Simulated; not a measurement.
Exchange energies: the exact (Fock) value of the Kohn-Sham orbitals and density-functional approximations, as 100 (|E| - |E exact|)/|E exact|, negative where the magnitude is too small. Species: Ac2+ [Rn] 7s1; B2+ [He] 2s1; Cd+ [Kr] 4d10 5s1. Method: non-relativistic Kohn-Sham, PBE, spin-polarised, spherical densities, point nucleus; computed with a radial shooting solver on a logarithmic mesh with Libxc functionals. Every spin shell is full or empty, so the densities are truly spherical. Functionals are evaluated on that one density, not self-consistently.

functional           Ac2+       B2+       Cd+
exact (hartree)  -408.069  -3.21950  -148.651
LDA                 -3.67    -13.35     -4.92
B88                 +0.02     -0.27     +0.04
PBE                 -0.38     -1.25     -0.41
revPBE              -0.30     +0.09     -0.27
RPBE                -0.27     +0.38     -0.21
PW86                -0.46     +0.49     -0.16
OPTX                +1.96     -0.10     +1.21
SOGGA               -1.77     -5.75     -2.30
B86b                -0.05     -0.34     +0.01
EV93                -0.59     +4.49     -0.25
TPSS                -0.49     +0.39     -0.25
revTPSS             -0.94     +0.26     -0.89
MS2                 -0.71     +0.47     -0.56
Tao-Mo              -0.87     +0.52     -0.78
MVS                 +0.02     -0.17     +0.08

Time and hardware: 3 timed runs behind this took 0.07 to 0.29 s of wall time each, on one thread (processor not recorded).
